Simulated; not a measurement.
Values are calculated unless marked as measured or tabulated.
The fermium ion Fm+ inside a hard spherical wall (all orbitals vanish at R), configuration held at [Rn] 5f12 7s1 and not refilled when levels cross. Level of theory: scalar-relativistic Kohn-Sham, r2SCAN, spin-polarised, spherical densities, finite nucleus; open shells are filled with parallel spins first (spin-orbit coupling, left out, can overturn this in heavy ions); meta-GGA in the generalised Kohn-Sham scheme; Fermi nuclear charge, rms radius 5.89 fm (estimated from 0.836 A^(1/3) + 0.57 fm) (a radial shooting solver on a logarithmic mesh with Libxc functionals). Eigenvalues in eV for spin up, with the zero of energy where the potential of the charges vanishes at infinity; a dash marks a level that is unbound or too diffuse for the functional's potential to be trusted. A positive occupied level is held by the wall or, in an anion where self-interaction has pushed it up, behind a barrier. The pressure on the wall is -dE/dV.

R (bohr),E (hartree),kinetic (hartree),e(6s),e(6p),e(5f),e(7s),"e(6d, empty)","e(7p, empty)",pressure (GPa)
free,-34696.6832,42396.111,-68.571,-32.966,-12.559,-10.033,-6.346,-5.130,0
12,-34696.6832,42396.111,-68.570,-32.965,-12.558,-10.033,-6.345,-5.122,0.000163
7,-34696.6756,42396.182,-68.317,-32.723,-12.310,-9.719,-6.023,-3.952,0.462
5,-34696.5914,42396.673,-67.158,-31.670,-11.155,-7.133,-4.281,1.933,10.7
4,-34696.3295,42398.036,-65.084,-29.809,-8.960,-0.762,-0.752,13.504,77.4
3.5,-34695.9088,42400.201,-62.606,-27.411,-6.198,7.580,3.609,26.723,249
3,-34694.7900,42405.733,-57.602,-22.042,-0.424,25.419,12.693,52.324,943
2,-34679.5237,42469.993,-17.348,29.599,42.341,173.11,89.104,235.54,25400

Time and hardware: 8 timed runs behind this took 0.26 to 0.34 s of wall time each (median 0.31 s), on one thread (processor not recorded).
